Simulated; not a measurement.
`[CH3][GeH2][C]#N` → `[CH3][GeH][C]#N`• + H• at 700 K and 1 bar (homolysis of the Ge–H bond).

Program: an electronic-structure code. Geometries: PBE0-D4/def2-TZVP. ΔE: electronic, gas phase. CCSD(T)/CBS adds triple-zeta CCSD(T) − MP2 to the extrapolated MP2 energy (def2 sets, frozen cores). This one scheme is used for every species, atoms too. No spin–orbit coupling; open shells (•) take unrestricted orbitals. For Ge outer-core shells are correlated without core-valence functions, so the limit isn't a true one: a few kJ/mol of doubt a bond, and 10 to 20 or more in all where bonds break to atoms. Scalar relativity is left out up to krypton.

| species | CCSD(T)/CBS energy (Eh) | H − E (kJ/mol) | S (J/(mol·K)) |
| --- | --- | --- | --- |
| `[CH3][GeH2][C]#N` | -2209.91781 | 226.9 | 427.4 |
| `[CH3][GeH][C]#N`• | -2209.27184 | 198.5 | 423.8 |
| H• | -0.50000 | 14.6 | 132.5 |

H − E and S are ideal-gas, rigid-rotor, harmonic terms from PBE0-D4/def2-TZVP, for one conformer and one mirror image of each species, with the whole ground term of open shells counted as degenerate. 1 Eh = 2625.50 kJ/mol, R = 8.31446 J/(mol·K).

By hand: ΔE, ΔH, ΔS and ΔG.

ΔE = (-2209.27184) + (-0.50000) − (-2209.91781) = 0.14597 Eh = 383.2 kJ/mol. Δ(H − E) = 198.5 + 14.6 − 226.9 = -13.8, so ΔH = 369.4 kJ/mol. ΔS = 423.8 + 132.5 − 427.4 = 128.9 J/(mol·K). ΔG = 369.4 − 700 × (128.9)/1000 = 279.2 kJ/mol.

By hand: the equilibrium constant, and the temperature at which ΔG would vanish if ΔH and ΔS stayed fixed.

log₁₀ K = −ΔG/(RT ln 10) = -20.8. ΔG = 0 at ΔH/ΔS = 2866 K, far beyond where these terms or the molecules hold.

The number of gas molecules changes by +1, which sets the sign of ΔS. A doubt of 5 kJ/mol in ΔE shifts log₁₀ K by 0.4 here. Other conformers and mirror images would add mixing entropy, several J/(mol·K) or more a flexible species. These are equilibria of isolated gas molecules and say nothing of rates. Largest T1 diagnostic: 0.017 (customary marks: 0.02 for closed shells, 0.045 for open ones).

Wall times of runs on species here (8 to 9 atoms): PBE0-D4/def2-TZVP relaxation (2 runs), 15 to 23 s each; PBE0-D4/def2-TZVP vibrational analysis (2 runs), 77 s to 4.5 min each. They ran on 2 to 4 threads of AMD EPYC 7B13 (where recorded). Some hosts were shared, and the program was a development build.
